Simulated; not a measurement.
The magnesium ion Mg2+, configuration [Ne]. All-electron calculation, scalar-relativistic Kohn-Sham, PBE, spin-polarised, spherical densities, point nucleus. Program: a radial shooting solver on a logarithmic mesh with Libxc functionals.

Local quantities along the radius. ELF = 1/(1 + alpha^2) is the electron localisation function; alpha = (tau - tau_W)/tau_unif compares the Pauli kinetic energy density with that of the uniform gas (summed over spins); -r V(r) is the screened charge that the Kohn-Sham potential of spin up presents (atomic units); r v_xc is r times the local exchange-correlation potential of spin up (hartree bohr). tau is taken from the large components.

| r (bohr) | ELF | alpha | -r V(r) | r v_xc |
|---|---|---|---|---|
| 0.007665 | 1.000 | 0.007900 | 11.81 | -0.1079 |
| 0.009437 | 1.000 | 0.008339 | 11.76 | -0.1238 |
| 0.01153 | 1.000 | 0.008904 | 11.69 | -0.1420 |
| 0.01419 | 1.000 | 0.009696 | 11.61 | -0.1644 |
| 0.01733 | 1.000 | 0.01073 | 11.52 | -0.1895 |
| 0.02134 | 1.000 | 0.01223 | 11.40 | -0.2196 |
| 0.02607 | 1.000 | 0.01429 | 11.26 | -0.2524 |
| 0.03209 | 1.000 | 0.01744 | 11.08 | -0.2905 |
| 0.0392 | 1.000 | 0.02208 | 10.88 | -0.3301 |
| 0.04826 | 0.999 | 0.02987 | 10.63 | -0.3731 |
| 0.05895 | 0.998 | 0.04265 | 10.35 | -0.4143 |
| 0.07258 | 0.996 | 0.06710 | 10.01 | -0.4539 |
| 0.08864 | 0.987 | 0.1138 | 9.629 | -0.4850 |
| 0.1091 | 0.954 | 0.2186 | 9.187 | -0.5061 |
| 0.1333 | 0.833 | 0.4481 | 8.710 | -0.5138 |
| 0.1641 | 0.516 | 0.9690 | 8.160 | -0.5117 |
| 0.2005 | 0.247 | 1.745 | 7.574 | -0.5019 |
| 0.2468 | 0.191 | 2.061 | 6.908 | -0.4948 |
| 0.3015 | 0.320 | 1.458 | 6.299 | -0.5777 |
| 0.3712 | 0.595 | 0.8247 | 5.652 | -0.6965 |
| 0.4533 | 0.779 | 0.5329 | 5.003 | -0.7874 |
| 0.5582 | 0.852 | 0.4163 | 4.347 | -0.8448 |
| 0.6817 | 0.867 | 0.3915 | 3.787 | -0.8556 |
| 0.8394 | 0.843 | 0.4311 | 3.309 | -0.8144 |
| 1.025 | 0.768 | 0.5501 | 2.954 | -0.7231 |
| 1.262 | 0.589 | 0.8356 | 2.682 | -0.5960 |
| 1.542 | 0.314 | 1.478 | 2.529 | -0.5021 |
| 1.898 | 0.087 | 3.246 | 2.441 | -0.4348 |
| 2.318 | 0.013 | 8.590 | 2.324 | -0.3232 |

On this mesh the ELF has minima near r = 0.25 bohr, which separate the shells, and maxima near 0.68 (0.87).

Timing: the run behind this took 0.13 s of wall time on one thread of Arm Neoverse N1. The host was shared, so the time is rough.
